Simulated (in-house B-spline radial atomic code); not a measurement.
Whole-atom quantities along the 87-electron series, configuration [Rn] 7s1. Breit and QED terms are first order and not part of the total energy; the density at the nucleus is averaged over the nuclear charge. Computed with a radial B-spline atomic code at the basis-set limit: Dirac-Hartree-Fock, average of the configuration, finite nuclei.

```tsv
ion	Z	E/Z² (Eh)	Σ<r²> (bohr²)	n(0)/Z³ (bohr⁻³)	Lamb diamagnetic shielding (ppm)	repulsion over attraction	Breit energy (eV)	self-energy (eV)	vacuum polarisation (eV)	Dirac less non-relativistic energy (Eh)
Fr	87	-3.2115	106.11	5.5232	12657.1	0.1418	813.51	727.24	-158.72	-1832.09
Ra+	88	-3.2319	81.457	5.7759	12902.9	0.14069	847.69	762.84	-169.06	-1933.59
Ac2+	89	-3.2523	69.253	6.0863	13151.9	0.13952	883.02	800.05	-180.17	-2040.09
```

Run times: 6 timed runs behind this took 0.11 to 2 s of wall time each (median 0.93 s), on one thread (processor not recorded).
